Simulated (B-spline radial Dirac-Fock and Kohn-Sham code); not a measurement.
Level of theory: ΔSCF Dirac-Fock with Breit, self-energy and vacuum polarisation, finite nucleus, configuration average; a radial B-spline solver. Free atoms and ions in their tabulated ground configurations, energies from the vacuum level.

Question: Order these levels by binding energy, lowest first.
A. Pr²⁺ 2p1/2
B. Bi⁵⁺ 3s
C. U 3d5/2
D. Pb⁴⁺ 3d3/2
E. Pu²⁺ 3d5/2
F. Th⁵⁺ 3d5/2

Answer: D (2637.6 eV), F (3393.6 eV), C (3559.9 eV), E (3796.2 eV), B (4072.7 eV), A (6457.4 eV).

Question: Order these levels by binding energy, lowest first.
A. Xe⁺ 4s
B. Rf⁴⁺ 5d3/2
C. Sc⁺ 2p3/2
D. Kr 3p1/2
E. Pt 4d3/2
F. I⁵⁺ 4p3/2

Answer: F (203.5 eV), D (225.0 eV), A (233.5 eV), B (238.4 eV), E (342.3 eV), C (418.5 eV).

Values without a named source are computed, but for edge energies of neutral atoms, which are taken from tables.
